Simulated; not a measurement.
Reactions of `[OH][Al]([F])[O][SiH3]`.

Calculated with an electronic-structure code (gas phase, PBE0-D4/def2-TZVP geometries, no zero-point term in ΔE). CCSD(T)/CBS is the MP2 limit (def2-TZVPP, def2-QZVPP) plus CCSD(T) − MP2 in def2-TZVPP, frozen cores. This one scheme is used for every species, atoms too. DFT in def2-TZVPP. No spin–orbit coupling; open shells (•) take unrestricted orbitals. Spin–orbit coupling would lower the free atoms: a little for F. Each species was taken in one conformer, which may not be the lowest.

| reaction | r2SCAN-D4 (kcal/mol) | ωB97X-V (kcal/mol) | HF/CBS(def2) (kcal/mol) | PBE0-D4 (kcal/mol) |
| --- | --- | --- | --- | --- |
| `[OH][Al]([F])[O][SiH3]` → `[OH][Al][O][SiH3]`• + F• | 154.1 | 157.5 | 120.2 | 151.6 |
| `[OH][Al]([F])[O][SiH3]` + NH₃ → `[NH2][Al]([F])[O][SiH3]` + H₂O | 9.9 | 9.6 | 10.5 | 9.0 |
| `[OH][Al]([F])[O][SiH3]` + H–F → `[F][Al]([F])[O][SiH3]` + H₂O | -10.7 | -10.7 | -12.4 | -10.1 |
| `[OH][Al]([F])[O][SiH3]` + H–F → `[OH][Al]([F])[F]` + `O[SiH3]` | -5.9 | -5.7 | -5.2 | -5.0 |
| `[OH][Al]([F])[O][SiH3]` + `[CH3][AlH][SH]` → `[CH3][AlH][S][SiH3]` + `[OH][Al]([OH])[F]` | 10.2 | 11.2 | 18.3 | 8.5 |
| `[OH][Al]([F])[O][SiH3]` + `CCCF` → `FCC[SiH3]` + `C[O][Al]([OH])[F]` | 41.7 | 41.2 | 46.4 | 40.2 |
| `[OH][Al]([F])[O][SiH3]` + H₂S → `[F][Al]([SH])[O][SiH3]` + H₂O | 4.6 | 5.1 | 7.2 | 2.9 |
| `[OH][Al]([F])[O][SiH3]` + HCl → `[OH][Al]([F])[Cl]` + `O[SiH3]` | -1.2 | -0.8 | 0.8 | -1.8 |
| `[OH][Al]([F])[O][SiH3]` + `B[SiH](O)[SiH3]` → `B[SiH]([SiH3])O[SiH3]` + `[OH][Al]([OH])[F]` | 0.9 | 0.7 | 2.2 | 0.6 |
| `[OH][Al]([F])[O][SiH3]` + CH₃OH → `C[O][Al]([OH])[O][SiH3]` + H–F | 12.1 | 12.0 | 13.8 | 11.3 |

(1) Give the CCSD(T)/CBS values in the same order. (Best estimate.)

Largest T1 diagnostic: 0.015, for `[OH][Al][O][SiH3]`•.

## Answers

(1) Computed: 160.5, 9.2, -10.8, -4.8, 10.9, 43.2, 4.4, -0.2, 0.7, 11.5 kcal/mol.

Wall-clock times of runs on species here (2 to 14 atoms): PBE0-D4/def2-TZVPP single point (23 runs), 0.15 to 5.5 s each on 2 to 4 threads, plus one NVIDIA H100 GPU for one of the runs; PBE0-D4/def2-TZVP vibrational analysis (21 runs), 0.8 s to 4 min each on 2 to 4 threads, plus one NVIDIA H100 GPU for one of the runs. They ran on various AMD EPYC, Arm Neoverse and Intel Xeon processors (where recorded). Some hosts and some GPUs were shared, and the program was a development build.
